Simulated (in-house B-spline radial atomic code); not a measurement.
Binding energies in Fm VI (Fm5+)

NIST's tabulated ground configuration is [Rn] 5f9; each binding energy is the energy of the ion with one electron taken from that subshell, relaxed, less that of the parent. Method: Dirac-Hartree-Fock, average of configuration, Fermi nucleus of rms radius 5.88517 fm. Calculated with a B-spline radial code for spherical atoms. Energies include first-order Breit, QED and recoil terms.

```
subshell  X-ray name  binding energy (eV)   -ε (eV)  relaxation (eV)
      1s           K               141996  143100.0            112.5
   2p1/2          L2              26718.9   26938.9             73.5
   2p3/2          L3              20944.5   21087.2             65.4
      3s          M1               7293.9    7363.4             38.1
   3p1/2          M2               6864.1    6935.2             40.0
   3d3/2          M4               4833.5    4884.5             39.6
   3d5/2          M5               4573.2    4619.4             38.3
      4s          N1               2037.4    2063.6             18.1
   4p1/2          N2                 1838    1864.0             18.4
   4p3/2          N3               1462.9    1482.4             16.1
   4d3/2          N4               1150.1    1168.6             16.6
   4d5/2          N5               1083.4    1100.4             15.9
      5s          O1                534.8     544.0              7.2
   5p1/2          O2                450.7     459.4              6.9
   5p3/2          O3                354.7     361.0              5.7
   5d3/2          O4                  229     234.2              4.9
   5d5/2          O5                214.5     219.1              4.6
      6s          P1                132.7     134.4              1.2
   6p1/2          P2                103.4     104.8              1.1
   6p3/2          P3                84.59     85.36             0.67
      5f           -                75.89     78.43             2.73
```

Relaxation = -ε minus the binding energy without Breit, QED and recoil terms.

Emission lines follow as differences of binding energies, with λ = 12398.42 eV·Å / E:

```json
{"line": "K-L3", "holes": "1s → 2p3/2", "energy (eV)": "121051.5", "wavelength (Å)": "0.10242"}
{"line": "K-L2", "holes": "1s → 2p1/2", "energy (eV)": "115277.1", "wavelength (Å)": "0.10755"}
{"line": "L3-M5", "holes": "2p3/2 → 3d5/2", "energy (eV)": "16371.3", "wavelength (Å)": "0.75733"}
{"line": "L2-M4", "holes": "2p1/2 → 3d3/2", "energy (eV)": "21885.4", "wavelength (Å)": "0.56652"}
{"line": "L3-M1", "holes": "2p3/2 → 3s", "energy (eV)": "13650.6", "wavelength (Å)": "0.90827"}
{"line": "L2-N4", "holes": "2p1/2 → 4d3/2", "energy (eV)": "25568.8", "wavelength (Å)": "0.4849"}
```

Question: What screening constant σ does Moseley's law, E = (3/4)·13.6057 eV·(Z - σ)², need for K-L3?

Answer: σ = -8.92.

Moseley's non-relativistic formula needs a falling, then negative, screening constant for heavy elements, because relativity binds the 1s electron more strongly than the formula allows.

Question: What does it cost to remove both a 4d3/2 and a 6p1/2 electron?

Answer: 1271.8 eV, which is 18.29 eV more than the two single binding energies together.

Question: What does it cost to remove both a 2p3/2 and a 3s electron?

Answer: 28388 eV, which is 149.3 eV more than the two single binding energies together.

Question: What does it cost to remove both a 3d5/2 and a 5d3/2 electron?

Answer: 4830.1 eV, which is 27.83 eV more than the two single binding energies together.

Timing: 39 timed runs behind this needed 1.5 to 1.9 s of wall time each (median 1.6 s), on one thread (processor not recorded).
